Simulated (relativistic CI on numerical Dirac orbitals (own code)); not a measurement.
# Forbidden transitions in Lv⁵²⁺

Method of calculation: Dirac-Coulomb-Breit CI, KLI orbitals optimised for each configuration, model QED (radiative potential, 1s self-energy scaled to tabulated hydrogen-like ionisation energies up to Z = 110 and extrapolated), unscaled Slater integrals (own radial code, finite nucleus).

Configurations in the expansion (outside the closed core [Kr] 4d10): 4f¹⁴5s²5p², 4f¹⁴5s²5p5d, 4f¹⁴5s5p³, 4f¹⁴5s²5d², 4f¹⁴5p⁴, 4f¹⁴5s²5p5f, 4f¹⁴5s5p²5d, 4f¹⁴5s²5p5g, 4f¹⁴5s²5f², 4f¹⁴5s5p²5f, 4f¹⁴5p²5d², 4f¹²5s²5p⁴, 4f¹⁴5s²5d5f, 4f¹⁴5s5p²5g, 4f¹⁴5s²5p6s, 4f¹⁴5s²5g². Levels of other configurations are missing.

```
λ vac (nm)                 Lower                  Upper  Type   A (s⁻¹)        gf  Branching (%)
    1.7031  4f¹⁴5s5p²5d ³D2 [15]   4f¹⁴5p²5d² ³P0 [193]    E2  1.03e+10  4.49e-04            n/a
    1.7094  4f¹⁴5s5p²5d ³D1 [10]   4f¹⁴5p²5d² ³P1 [156]    E2  4.66e+09  6.12e-04            n/a
    1.7127  4f¹⁴5s5p²5d ³D1 [10]   4f¹⁴5p²5d² ³P2 [155]    E2  3.35e+09  7.37e-04            n/a
    1.7156  4f¹⁴5s5p²5d ³D2 [11]   4f¹⁴5p²5d² ¹G4 [157]    E2  4.59e+09  1.82e-03            n/a
    1.7158  4f¹⁴5s5p²5d ³D3 [14]   4f¹⁴5p²5d² ³F4 [188]    E2  6.35e+09  2.52e-03            n/a
    1.7248  4f¹⁴5s5p²5d ³D2 [15]   4f¹⁴5p²5d² ³P2 [190]    E2  7.96e+09  1.78e-03            n/a
    1.7307  4f¹⁴5s5p²5d ³D2 [11]   4f¹⁴5p²5d² ³F3 [152]    E2  3.30e+09  1.04e-03            n/a
    1.7325  4f¹⁴5s5p²5d ³D2 [15]   4f¹⁴5p²5d² ³F4 [188]    E2  3.67e+09  1.49e-03            n/a
    1.8692  4f¹⁴5s5p²5d ³D2 [11]   4f¹⁴5p²5d² ³P0 [136]    E2  7.22e+09  3.78e-04            n/a
    1.8714  4f¹⁴5s5p²5d ³D3 [14]   4f¹⁴5p²5d² ³P1 [156]    E2  3.34e+09  5.27e-04            n/a
    1.8753  4f¹⁴5s5p²5d ³D3 [14]   4f¹⁴5p²5d² ³P2 [155]    E2  2.79e+09  7.36e-04            n/a
    1.8841  4f¹⁴5s5p²5d ³D1 [10]   4f¹⁴5p²5d² ³F2 [127]    E2  2.24e+09  5.96e-04            n/a
    1.8884  4f¹⁴5s5p²5d ³D2 [15]   4f¹⁴5p²5d² ¹G4 [157]    E2  2.63e+09  1.27e-03            n/a
    1.8944  4f¹⁴5s5p²5d ³D2 [11]   4f¹⁴5p²5d² ³F2 [127]    E2  4.66e+09  1.25e-03            n/a
    3.5565    4f¹⁴5s²5p² ³P1 [2]    4f¹⁴5s²5p² ³P2 [12]    M1  1.55e+08  1.47e-04            7.3
    3.5888    4f¹⁴5s²5p² ³P0 [1]     4f¹⁴5s²5p² ¹D2 [3]    E2  1.03e+08  9.93e-05          100.0
    3.5941    4f¹⁴5s²5p² ¹D2 [3]    4f¹⁴5s²5p² ³P2 [12]    M1  1.54e+08  1.49e-04            7.3
    3.5941    4f¹⁴5s²5p² ¹D2 [3]    4f¹⁴5s²5p² ³P2 [12]    E2  1.82e+08  1.76e-04            8.6
    3.6270    4f¹⁴5s²5p² ³P0 [1]     4f¹⁴5s²5p² ³P1 [2]    M1  2.00e+08  1.18e-04          100.0
    3.6778  4f¹⁴5s²5p5d ³F°3 [9]  4f¹⁴5s²5p5d ³F°4 [30]    M1  1.54e+08  2.81e-04           40.7
```

Terms are leading LS components. Brackets give the number of a level in order of energy, since labels repeat. The list gives strong lines, with weight on those to low levels, among the lowest 200 of 577 levels, so that lines to higher ones, which can be the strongest, are missing. Levels whose partners in the same complex of configurations lie outside the list can be far off, and so can their lines. Rates are taken at the computed energies, electric ones in the length gauge.

At this charge energies of transitions that change n are usually good to better than 1 %, and those within a shell (Δn = 0) to a few per cent.

LS names give the leading component of a level, which can be under half, so a name can repeat, a term be missing and a line seem to break the LS rules.

Run time: the run behind this took 2 s on one thread (processor not recorded).
